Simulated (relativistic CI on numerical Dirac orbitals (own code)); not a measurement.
**Slater and spin-orbit integrals, Mc69+**

These numbers are calculated, not measured: Dirac-Coulomb-Breit CI, KLI orbitals optimised for each configuration, model QED (radiative potential, 1s self-energy scaled to tabulated hydrogen-like ionisation energies up to Z = 110 and extrapolated), unscaled Slater integrals (own radial code, finite nucleus).

Slater integrals F^k, G^k are unscaled and averaged over j, outside the closed core [Ar] 3d10; ζ comes from projecting the Hamiltonian with its Breit term on Σ l·s of the shell.

- 4s²4p⁶4d⁹4f: ζ(4d) = 550040, F^2(4d,4f) = 433370, F^4(4d,4f) = 280070, G^1(4d,4f) = 413600, G^3(4d,4f) = 293710, G^5(4d,4f) = 218410, ζ(4f) = 125060 cm⁻¹; <r>(4d) = 0.2315, <r^2>(4d) = 0.06153, <r>(4f) = 0.2116, <r^2>(4f) = 0.05052 (bohr units).
- 4s²4p⁵4d¹⁰4f: ζ(4p) = 5.4995e+06, F^2(4p,4f) = 444810, G^2(4p,4f) = 340840, G^4(4p,4f) = 252800, ζ(4f) = 124800 cm⁻¹; <r>(4p) = 0.2264, <r^2>(4p) = 0.0587, <r>(4f) = 0.2116, <r^2>(4f) = 0.05051 (bohr units).
- 4s4p⁶4d¹⁰4f: G^3(4s,4f) = 334160, ζ(4f) = 125730 cm⁻¹; <r>(4s) = 0.2078, <r^2>(4s) = 0.04895, <r>(4f) = 0.2115, <r^2>(4f) = 0.05045 (bohr units).

Averages of the first 10 configurations, taken without configuration mixing, which lowers the lowest level and can move excited configurations by several eV; other configurations of the list can lie among them:

| Configuration | Parity | States | Average energy above the lowest level (eV) |
| --- | --- | --- | --- |
| 4s²4p⁶4d¹⁰ | even | 1 | 0.2 |
| 4s²4p⁶4d⁹4f | odd | 140 | 508.4 |
| 4s²4p⁵4d¹⁰4f | even | 84 | 1329.8 |
| 4s4p⁶4d¹⁰4f | odd | 28 | 2261.3 |
| 4s²4p⁶4d⁹5s | even | 20 | 1364.8 |
| 4s²4p⁶4d⁹5p | odd | 60 | 1772.9 |
| 4s²4p⁶4d⁹5d | even | 100 | 2137.7 |
| 4s²4p⁵4d¹⁰5s | odd | 12 | 2188.3 |
| 4p⁶4d¹⁰4f² | even | 91 | 4528.1 |
| 4p⁶4d⁹4f³ | odd | 3640 | 5037.6 |

Time and hardware: the run behind this took 1.4 s on one thread of Intel Xeon 6975P-C (Granite Rapids). The host was shared with other jobs, which can slow a run.
